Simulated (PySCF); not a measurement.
Static response to an electric field

Species: C5H15AlO.
Geometry (PBE0-D3(BJ)/def2-SVP, Å), atoms numbered from 1 in this order:
```xyz
22
C5H15AlO angstrom
C     -1.3071   -1.1633   -0.5162
C     -1.1263    0.3057   -0.1594
C     -2.3800    0.9057    0.4661
C      0.0477    0.5341    0.7777
O      1.2848    0.0447    0.2377
C      1.8568   -1.0917    0.8653
Al     2.0628    0.8115   -1.4250
H     -2.1647   -1.2938   -1.1928
H     -0.4219   -1.5618   -1.0336
H     -1.4981   -1.7740    0.3828
H     -0.9049    0.8620   -1.0882
H     -3.2382    0.8065   -0.2144
H     -2.6421    0.3925    1.4065
H     -2.2529    1.9765    0.6887
H     -0.1163    0.0330    1.7459
H      0.1906    1.6095    0.9632
H      2.0460   -0.8790    1.9289
H      1.1953   -1.9654    0.7665
H      2.8120   -1.2891    0.3626
H      3.6150    0.5926   -1.0789
H      1.4412    2.2874   -1.3046
H      1.4428   -0.1481   -2.5555
```

Level: CAM-B3LYP/def2-SVPD (PySCF), static field, nuclei fixed, core orbitals frozen in the response. The polarisability tensor in these axes (au):

```
x   108.18  -1.62  -2.58
y    -1.62  95.30  -0.66
z    -2.58  -0.66  92.94
```

Problem. Give the principal values, the mean and the anisotropy Δα = √{½[(α1 − α2)² + (α2 − α3)² + (α1 − α3)²]}.

Solution. Principal values 92.23, 95.42 and 108.77 au; mean 98.81 au = 14.64 Å³ = 16.29 × 10⁻⁴⁰ C²·m²/J; Δα = 15.19 au (15 % of the mean).

Problem. What is the dipole moment, and where does it point?

Solution. (-2.65, -2.04, 4.02) D, 5.23 D in size, pointing from the negative to the positive side. Measured along this direction, the outermost atoms are H20 at the negative end and H13 at the positive end.

Problem. What are the principal values of the traceless quadrupole moment, Θ = ½Σq(3rr − r²1), about the centre of nuclear charge?

Solution. -10.78, 0.72, 10.06 D·Å. The values depend on the origin, since the dipole doesn't vanish. The electronic extent ⟨r²⟩ about the same centre is 1257 bohr², a root-mean-square distance of 2.31 Å for the 66 electrons.

Problem. Find the Langevin capture rate constant for H3+ (3.023 u) meeting this molecule (118.094 u), k = 2.342 × 10⁻⁹ cm³/s × √(α in Å³ / reduced mass in u).

Solution. The reduced mass is 2.95 u, so k = 5.22 × 10⁻⁹ cm³/s. The formula leaves out the permanent dipole, which adds to the capture rate.

Problem. Rayleigh depolarisation ratio (linearly polarised light, static tensor)?

Solution. ρ = 3Δα²/(45ᾱ² + 4Δα²) = 692.5/(439321 + 923.3) = 0.00157.

The structure is a single PBE0-D3(BJ)/def2-SVP conformer in the gas phase; no vibrational or solvent corrections.

These values come from a run that also computed excited states and ΔSCF ions. The run took 5.2 min wall (grids of density and orbitals included) on one thread of an Arm Neoverse V1, no GPU, shared host with 64 logical CPUs at a one-minute load of 43, and the process peaked at 1.2 GiB of memory.
